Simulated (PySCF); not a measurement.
The PySCF input:
```python
from pyscf import gto, scf, solvent

mol = gto.Mole()
mol.atom = '''
    B    -0.00829614   -0.00706802    0.01970268
    F     1.29199775   -0.19077503   -0.30200049
    O    -0.45875010   -0.44757323    1.21101917
    H     0.21039425   -0.87016956    1.74816308
    N    -0.83204018    0.63390601   -0.90016760
    H    -1.80449370    0.80370587   -0.72899744
    H    -0.49811753    0.96202282   -1.78665468
'''
mol.basis = '6-31g*'
mol.verbose = 4
mol.build()

mf = scf.RHF(mol)
mf = mf.PCM()
mf.with_solvent.method = 'IEF-PCM'
mf.with_solvent.eps = 32.613
mf.kernel()
```

Task: Estimate the number of basis functions that HF/6-31G*, IEF-PCM(methanol) (PySCF) returns for this input.

Result: 62

Task: What Mulliken (on the basis functions themselves) charges in atom order does HF/6-31G*, IEF-PCM(methanol) give?

Result: B1 0.91, F2 -0.45, O3 -0.77, H4 0.50, N5 -0.99, H6 0.40, H7 0.40

Task: What HOMO-LUMO gap does HF/6-31G*, IEF-PCM(methanol) give?

Result: 17.81 eV

Task: What dipole moment does HF/6-31G*, IEF-PCM(methanol) give?

Result: 0.74 D

Task: What is the computed nuclear repulsion energy (HF/6-31G*, IEF-PCM(methanol))?

Result: 115.0420 Eh
